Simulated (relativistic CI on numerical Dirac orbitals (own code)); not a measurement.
Level scheme of Lv¹⁶⁺

Computed by Dirac-Coulomb-Breit CI, orbitals from a KLI potential per configuration, model QED, unscaled Slater integrals (own radial code, finite nucleus).

CI space (outside the closed core [Xe] 4f14 5d10): 5f14 6s2 6p6, 5f14 6s2 6p5 6d, 5f14 6s2 6p5 6f, 5f14 6s 6p6 6d, 5f13 6s2 6p6 5g, 5f14 6s2 6p5 7s, 5f13 6s2 6p6 6d, 5f14 6s2 6p5 6g, 5f14 6s 6p6 6f, 5f13 6s2 6p6 7s, 5f14 6s2 6p5 7p, 5f14 6s2 6p5 5g, 5f14 6s 6p6 6g, 5f13 6s2 6p6 7p, 5f13 6s2 6p6 6f, 5f14 6s2 6p5 7d, 5f14 6s2 6p5 8s, 5f14 6p6 6d2, 5f14 6p5 6d3, 5f14 6p5 6d2 6f, 5f13 6p6 5g 6d2, 5f14 6p5 6d2 7s, 5f13 6p6 6d3. Double excitations out of closed p, d and f shells are left out; levels of such configurations are missing from the list, as are those of other unlisted configurations, and high levels can miss mixing partners. These lack a partner that the ground configuration has and come out too high: 5f14 6s2 6p5 6g, 5f13 6s2 6p6 7s, 5f14 6s2 6p5 7p, 5f14 6s2 6p5 5g, 5f13 6s2 6p6 7p.

```tsv
No.	Configuration	Term	J	E (eV)	%	Next component (%)	Landé g
1	5f14 6s2 6p6	1S	0	0.000	100		
2	5f14 6s2 6p5 6d	3P°	0	59.916	100		
3	5f14 6s2 6p5 6d	3P°	1	61.921	72	27 3D°	1.225
4	5f14 6s2 6p5 6d	3F°	3	63.221	56	36 1F°	1.073
5	5f14 6s2 6p5 6d	3D°	2	63.789	55	18 3F°	1.090
6	5f14 6s2 6p5 6d	3F°	4	70.123	100		1.249
7	5f14 6s2 6p5 6d	1D°	2	71.179	50	41 3P°	1.191
8	5f14 6s2 6p5 6d	3D°	3	73.386	69	30 1F°	1.229
9	5f14 6s2 6p5 6d	1P°	1	78.913	57	27 3D°	0.938
10	5f14 6s2 6p5 7s	3P°	2	102.268	100		1.499
11	5f14 6s2 6p5 7s	1P°	1	103.797	65	34 3P°	1.167
12	5f13 6s2 6p6 6d	3P°	2	121.207	68	26 3D°	1.370
13	5f13 6s2 6p6 6d	3H°	5	122.282	51	40 1H°	1.032
14	5f14 6s2 6p5 7p	3P	1	122.630	49	33 3S	1.525
15	5f14 6s2 6p5 7p	3D	2	123.000	50	34 1D	1.163
16	5f13 6s2 6p6 6d	3F°	3	123.324	43	40 3D°	1.154
17	5f13 6s2 6p6 6d	3G°	4	123.878	44	27 3F°	1.072
18	5f13 6s2 6p6 6d	3P°	1	130.076	63	37 3D°	1.127
19	5f13 6s2 6p6 6d	3H°	6	130.416	99	1 5f14 6s2 6p5 5g 3H°	1.165
20	5f13 6s2 6p6 6d	3H°	4	130.620	85	9 3F°	0.848
21	5f13 6s2 6p6 6d	3F°	2	130.732	45	23 3P°	0.991
22	5f13 6s2 6p6 6d	1D°	2	131.353	78	16 3F°	0.946
23	5f13 6s2 6p6 6d	3D°	3	132.170	50	23 3G°	1.117
24	5f13 6s2 6p6 6d	3F°	4	132.322	56	41 1G°	1.138
25	5f13 6s2 6p6 6d	3G°	5	132.606	83	17 1H°	1.164
26	5f13 6s2 6p6 6d	1F°	3	132.841	51	48 3G°	0.878
27	5f13 6s2 6p6 6d	1P°	1	133.857	87	5 5f14 6s2 6p5 6d 3D°	0.966
28	5f14 6s2 6p5 6d	3F°	2	136.495	55	15 1D°	0.802
29	5f13 6s2 6p6 6d	3P°	0	137.576	100		
30	5f13 6s2 6p6 6d	3D°	1	138.672	54	31 3P°	0.862
31	5f13 6s2 6p6 6d	3H°	5	139.511	47	42 1H°	1.032
32	5f13 6s2 6p6 6d	3D°	2	140.244	44	36 3F°	0.970
33	5f13 6s2 6p6 6d	3F°	3	140.576	42	23 3G°	1.008
34	5f13 6s2 6p6 6d	3G°	4	141.174	53	31 1G°	1.032
35	5f14 6s2 6p5 6f	3D	1	142.216	99	1 5f14 6s 6p6 6d 3D	0.502
36	5f14 6s2 6p5 5g	3F°	2	142.402	85	9 5f14 6s2 6p5 6d 3F°	0.688
37	5f14 6s2 6p5 6d	3D°	1	142.439	35	33 1P°	0.871
38	5f14 6s2 6p5 5g	3F°	3	142.574	67	12 3G°	1.034
39	5f14 6s2 6p5 5g	3H°	6	142.969	99	1 5f13 6s2 6p6 6d 3H°	1.166
40	5f14 6s2 6p5 5g	3H°	5	143.209	53	43 1H°	1.021
41	5f14 6s2 6p5 6f	3D	2	143.760	73	25 3F	1.039
42	5f14 6s2 6p5 6f	3G	4	144.303	55	41 1G	1.037
43	5f14 6s2 6p5 5g	3F°	4	144.344	43	41 3G°	1.125
44	5f14 6s2 6p5 5g	1G°	4	144.896	49	27 3H°	0.957
45	5f14 6s2 6p5 6f	3G	5	145.145	100		1.199
```

Energies count from the lowest computed level; ° marks odd parity.

The mean weight of the leading LS term, summed over parents, in these 45 levels is 66 %, and that of the leading jj configuration (from the same eigenvectors) 90 %, so jj coupling describes them better and the LS labels are nominal.

At this charge energies of transitions that change n are usually good to better than 1 %, and those within a shell (Δn = 0) to a few per cent.

LS names give the leading component of a level, which can be under half, so a name can repeat, a term be missing and a line seem to break the LS rules.

Time and hardware: the run behind this took 8.4 s of wall time on one thread of Intel Xeon Platinum 8259CL (Skylake/Cascade Lake). The host was shared with other jobs, which can slow a run.
